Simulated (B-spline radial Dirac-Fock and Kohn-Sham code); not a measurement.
# Total and shell-resolved photoionisation of Hs⁴⁺

System: Hs⁴⁺ in the configuration [Rn] 5f14 6d4 (predicted ground configuration).

Input of the calculation (task.json; shells as n, l, electrons):

```json
{"items": [{
  "Z": 108,
  "q": 4,
  "cfg": [[1, 0, 2], [2, 0, 2], [2, 1, 6], [3, 0, 2], [3, 1, 6], [3, 2, 10], [4, 0, 2], [4, 1, 6], [4, 2, 10], [4, 3, 14], [5, 0, 2], [5, 1, 6], [5, 2, 10], [5, 3, 14], [6, 0, 2], [6, 1, 6], [6, 2, 4]],
  "A": 269,
  "rrms": 5.9666,
  "do": ["binding", "quiet", "photo", "scan"],
  "hv": [35.8, 40.81, 126.0, 300.0, 485.0, 800, 1720.0, 1780.0, 5340.0, 5414.7, 5990.0, 6000, 8047.8, 17479.3, 80000, 100000]
}]}
```

Run with: `python xray_run.py task.json out`

These are calculated numbers from a radial atomic solver; the model is the independent-particle Dirac-Slater model, thresholds from Dirac-Fock.

Computed thresholds (eV): K 173082.7, L1 34816.6, L2 33758.9, L3 25041.4, M1 9347.6, M2 8856.1, M3 6751.6, M4 6005.5, M5 5632.9, N1 2684.4, N2 2450.0, N3 1855.1, N4 1493.1, N5 1393.2, N6 916.0, N7 887.9, O1 714.0, O2 611.1, O3 449.0, O4 297.7, O5 273.9, O6 96.46, O7 92.07, P1 160.4, P2 123.5, P3 90.98, P4 50.24, P5 47.97.

| photon energy (eV) | total (b) | K (%) | L (%) | M (%) | N (%) | O (%) | P (%) |
| --- | --- | --- | --- | --- | --- | --- | --- |
| 126 | 2.879e+07 | – | – | – | – | 95.2 | 4.8 |
| 300 | 909000 | – | – | – | – | 77.8 | 22.2 |
| 485 | 1.098e+06 | – | – | – | – | 91.2 | 8.8 |
| 800 | 955100 | – | – | – | – | 94.8 | 5.2 |
| 1720 | 1.801e+06 | – | – | – | 82.2 | 16.8 | 1.0 |
| 1780 | 1.679e+06 | – | – | – | 82.1 | 16.9 | 1.0 |
| 5340 | 156000 | – | – | – | 79.9 | 18.4 | 1.7 |
| 5414.7 | 150900 | – | – | – | 79.8 | 18.5 | 1.7 |
| 5990 | 254500 | – | – | 53.4 | 37.1 | 8.7 | 0.8 |
| 6000 | 253400 | – | – | 53.3 | 37.1 | 8.7 | 0.8 |
| 8047.8 | 195400 | – | – | 70.4 | 23.3 | 5.6 | 0.6 |
| 17479.3 | 30580 | – | – | 72.6 | 21.1 | 5.5 | 0.8 |
| 80000 | 2342 | – | 74.1 | 18.8 | 5.4 | 1.5 | 0.3 |
| 100000 | 1313 | – | 74.2 | 18.7 | 5.3 | 1.5 | 0.3 |
